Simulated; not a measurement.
All-electron atom: Am29+ in [Kr] 4d10 4f14 5s2 5p4.

All-electron calculation, scalar-relativistic Kohn-Sham, PBE, spin-polarised, spherical densities, finite nucleus; open shells are filled with parallel spins first (spin-orbit coupling, left out, can overturn this in heavy ions); Fermi nuclear charge, rms radius 5.9048 fm. Program: a radial shooting solver on a logarithmic mesh with Libxc functionals.

Energy parts (Ry):
total: -60019.9962
kinetic: 71594.0734
electron-nucleus: -148797.2036
Hartree: 18119.1403
exchange-correlation: -936.0064

Orbitals (lengths in bohr, moments of r in powers of bohr; r(90%) holds 90 % of the orbital's charge):
| orbital | occ. | eigenvalue (Ry) | r(90%) | <r^2> | <r^4> |
|---|---|---|---|---|---|
| 1s up | 1 | -9277.393 | 0.0242 | 0.0002390 | 1.650e-07 |
| 1s down | 1 | -9277.340 | 0.0242 | 0.0002390 | 1.650e-07 |
| 2s up | 1 | -1805.147 | 0.0854 | 0.003552 | 0.00002220 |
| 2s down | 1 | -1805.119 | 0.0854 | 0.003552 | 0.00002220 |
| 2p up | 3 | -1494.243 | 0.0840 | 0.003229 | 0.00002086 |
| 2p down | 3 | -1494.201 | 0.0840 | 0.003229 | 0.00002086 |
| 3s up | 1 | -504.0822 | 0.207 | 0.02271 | 0.0007782 |
| 3s down | 1 | -504.0489 | 0.207 | 0.02271 | 0.0007782 |
| 3p up | 3 | -418.3258 | 0.218 | 0.02463 | 0.0009486 |
| 3p down | 3 | -418.2893 | 0.218 | 0.02463 | 0.0009486 |
| 3d up | 5 | -347.5316 | 0.205 | 0.02054 | 0.0007332 |
| 3d down | 5 | -347.4960 | 0.205 | 0.02054 | 0.0007332 |
| 4s up | 1 | -172.6897 | 0.432 | 0.1030 | 0.01509 |
| 4s down | 1 | -172.6317 | 0.431 | 0.1030 | 0.01507 |
| 4p up | 3 | -144.4544 | 0.469 | 0.1204 | 0.02094 |
| 4p down | 3 | -144.3920 | 0.469 | 0.1203 | 0.02089 |
| 4d up | 5 | -117.3562 | 0.494 | 0.1292 | 0.02525 |
| 4d down | 5 | -117.2851 | 0.494 | 0.1289 | 0.02514 |
| 4f up | 7 | -89.27475 | 0.497 | 0.1219 | 0.02521 |
| 4f down | 7 | -89.19990 | 0.496 | 0.1215 | 0.02501 |
| 5s up | 1 | -78.80585 | 0.818 | 0.3838 | 0.1996 |
| 5s down | 1 | -78.46108 | 0.818 | 0.3832 | 0.1993 |
| 5p up | 3 | -68.70292 | 0.894 | 0.4561 | 0.2830 |
| 5p down | 1 | -68.33727 | 0.895 | 0.4563 | 0.2837 |

The highest occupied level is 5p down at -929.78 eV. The density falls to 0.001 e/bohr^3 at r = 1.42 bohr.

The run behind this took 0.27 s on one thread (processor not recorded).
